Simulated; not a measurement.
`FC(F)/C=C/I` + H–F → `F/C=C/C(F)F` + HI at 400 K and 1 bar (substitution at a C–I bond).

Program: an electronic-structure code. Geometries: PBE0-D4/def2-TZVP. ΔE: electronic, gas phase. CCSD(T)/CBS is the MP2 limit (def2-TZVPP, def2-QZVPP) plus CCSD(T) − MP2 in def2-TZVPP, frozen cores. This one scheme is used for every species. Double bonds are as drawn, so ΔE can hold a change between cis and trans. Elements past krypton have def2 core potentials. For I outer-core shells are correlated without core-valence functions, which leaves a few kJ/mol of doubt a bond. Each species was taken in one conformer, which may not be the lowest.

```json
{"species": "`FC(F)/C=C/I`", "CCSD(T)/CBS energy (Eh)": "-612.95453", "H − E (kJ/mol)": "176.1", "S (J/(mol·K))": "384.7"}
{"species": "H–F", "CCSD(T)/CBS energy (Eh)": "-100.39570", "H − E (kJ/mol)": "36.5", "S (J/(mol·K))": "182.2"}
{"species": "`F/C=C/C(F)F`", "CCSD(T)/CBS energy (Eh)": "-415.29931", "H − E (kJ/mol)": "180.9", "S (J/(mol·K))": "351.5"}
{"species": "HI", "CCSD(T)/CBS energy (Eh)": "-298.03592", "H − E (kJ/mol)": "25.7", "S (J/(mol·K))": "215.0"}
```

H − E and S are ideal-gas, rigid-rotor, harmonic terms from PBE0-D4/def2-TZVP, for one conformer and one mirror image of each species. 1 Eh = 2625.50 kJ/mol, R = 8.31446 J/(mol·K).

**Question.** By hand: ΔE, ΔH, ΔS and ΔG.

**Answer.** ΔE = (-415.29931) + (-298.03592) − (-612.95453) − (-100.39570) = 0.01500 Eh = 39.4 kJ/mol. Δ(H − E) = 180.9 + 25.7 − 176.1 − 36.5 = -6.0, so ΔH = 33.4 kJ/mol. ΔS = 351.5 + 215.0 − 384.7 − 182.2 = -0.4 J/(mol·K). ΔG = 33.4 − 400 × (-0.4)/1000 = 33.6 kJ/mol.

**Question.** By hand: the equilibrium constant, and the temperature at which ΔG would vanish if ΔH and ΔS stayed fixed.

**Answer.** log₁₀ K = −ΔG/(RT ln 10) = -4.4. ΔH and −TΔS have one sign here, so there is no such temperature. One of them is within its doubt of zero, so this could turn.

The number of gas molecules stays the same, so ΔS is small and ΔH decides. A doubt of 5 kJ/mol in ΔE shifts log₁₀ K by 0.7 here. Other conformers and mirror images would add mixing entropy, several J/(mol·K) or more a flexible species. These are equilibria of isolated gas molecules and say nothing of rates. Largest T1 diagnostic: 0.012 (customary marks: 0.02 for closed shells, 0.045 for open ones).

Wall-clock times of runs on species here (2 to 9 atoms): PBE0-D4/def2-TZVPP single point (4 runs), 0.15 to 3.4 s each on 2 to 4 threads; CCSD(T)/def2-QZVPP single point (2 runs), 0.75 to 2.6 s each on 2 threads; PBE0-D4/def2-TZVP relaxation (4 runs), 0.76 to 41 s each on 2 to 4 threads; MP2/def2-QZVPP single point (2 runs), 13 to 24 s each on 4 threads; PBE0-D4/def2-TZVP vibrational analysis (4 runs), 1.2 s to 2.7 min each on 2 to 4 threads; CCSD(T)/def2-TZVPP single point (4 runs), 0.25 s to 6.3 min each on 2 to 4 threads. The processor was Arm Neoverse V2 (where recorded). Some hosts were shared, so the times are rough. The program was a development build.
